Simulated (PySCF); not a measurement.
**Finite-field polarisability of At⁺ (astatine, charge +1)**

[Xe] 4f14 5d10 6s2 6p4, high-spin 3P determinant. All numbers are calculated (PySCF 2.14, a scalar-relativistic core potential, in def2-TZVPPD with the def2 core potential (60 electrons) (7s6p4d2f, 59 functions)). Frozen: 5s2 5p6 5d10. Energy changes in a uniform field (μhartree):

| axis | F (au) | HF | MP2 | CCSD | CCSD(T) |
| --- | --- | --- | --- | --- | --- |
| x | 0.003 | -101.372 | -101.432 | -101.261 | -101.257 |
| x | 0.006 | -405.555 | -405.799 | -405.113 | -405.099 |
| y | 0.0028 | -99.517 | -99.497 | -99.013 | -99.116 |
| y | 0.0056 | -398.202 | -398.129 | -396.193 | -396.607 |

By symmetry the remaining axis equals x.

Problem. Derive α along x at CCSD(T) from the two fields.

Solution. With ΔE = −αF²/2 − γF⁴/24, α = −(16 ΔE(F) − ΔE(2F))/(6F²) = 22.50 bohr³.

Problem. And the mean polarisability at each level?

Solution. The components xx, yy, zz at CCSD(T) are 22.50, 25.28, 22.50, the third axis being equal by symmetry to one of the two computed. Means: HF 23.48, MP2 23.49, CCSD 23.42, CCSD(T) 23.43 bohr³.

Spin-orbit coupling is strong in this species (close to jj coupling), so the high-spin LS determinant is a model state, not a physical level.
